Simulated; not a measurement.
Values are calculated unless marked as measured or tabulated.
No26+, 76 electrons, occupied as [Xe] 4f14 5d8 (the NIST ground configuration). Level of theory: scalar-relativistic Kohn-Sham, PBEsol, spin-polarised, spherical densities, finite nucleus; open shells are filled with parallel spins first (spin-orbit coupling, left out, can overturn this in heavy ions); Fermi nuclear charge, rms radius 5.9 fm (estimated from 0.836 A^(1/3) + 0.57 fm) (a radial shooting solver on a logarithmic mesh with Libxc functionals). Some entries of the table are withheld. Estimate them.

| orbital | occ. | eigenvalue (eV) | <r^2> (bohr^2) |
|---|---|---|---|
| 1s up | 1 | -150584.2 | 0.0001928 |
| 1s down | 1 | -150584.2 | 0.0001928 |
| 2s up | 1 | -29897.77 | 0.002839 |
| 2s down | 1 | -29897.09 | 0.002839 |
| 2p up | 3 | -23946.92 | 0.002707 |
| 2p down | 3 | -23946.30 | 0.002707 |
| 3s up | 1 | -8297.558 | 0.01824 |
| 3s down | 1 | -8297.213 | 0.01824 |
| 3p up | 3 | -6682.604 | 0.02050 |
| 3p down | 3 | -6682.239 | 0.02050 |
| 3d up | 5 | -5500.429 | 0.01724 |
| 3d down | 5 | -5499.882 | 0.01724 |
| 4s up | 1 | -2722.660 | 0.08194 |
| 4s down | 1 | -2722.021 | 0.08194 |
| 4p up | 3 | -2194.852 | 0.09852 |
| 4p down | 3 | -2194.253 | 0.09850 |
| 4d up | 5 | -1743.084 | 0.1058 |
| 4d down | 5 | -1742.379 | 0.1057 |
| 4f up | 7 | (1) | 0.09770 |
| 4f down | 7 | (2) | 0.09760 |
| 5s up | 1 | -1117.252 | 0.3125 |
| 5s down | 1 | -1114.675 | 0.3120 |
| 5p up | 3 | -935.6267 | 0.3871 |
| 5p down | 3 | -932.6917 | 0.3868 |
| 5d up | 5 | -764.8192 | (3) |
| 5d down | 3 | -761.8029 | (4) |

Answer. 
(1) 4f up eigenvalue (eV): -1294.855
(2) 4f down eigenvalue (eV): -1294.136
(3) 5d up <r^2> (bohr^2): 0.4645
(4) 5d down <r^2> (bohr^2): 0.4647

Cost: the calculation behind this took 0.32 s of wall time on one thread (processor not recorded).
